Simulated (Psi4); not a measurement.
Cl$_{2}$Co (SMILES [Cl][Co][Cl]), quartet, geometry from GFN2-xTB (such geometries of metal compounds can be far from the true shape).

Psi4 was given this input:
```
memory 2 GB

molecule {
0 4
  Co    0.00000000    0.00000000    0.00000000
  Cl   -0.00000000   -0.00000000   -1.94700374
  Cl    0.00000000    0.00000000    1.94700374
}

set basis def2-tzvp
set reference uks

energy('b3lyp')
print_variables()
```

What does this run give for the dipole moment, nuclear repulsion energy, <S^2>, total energy, number of basis functions?


```yaml
dipole_moment: 0.00 D
nuclear_repulsion_energy: 288.7775 Eh
"<S^2>": 3.763
total_energy: -2303.3624 Eh
number_of_basis_functions: 119
```

These values belong to the state on which the SCF converged, which isn't shown to be the lowest.

Roughly what does it cost on one core?

about 16 core-seconds (a rough figure).
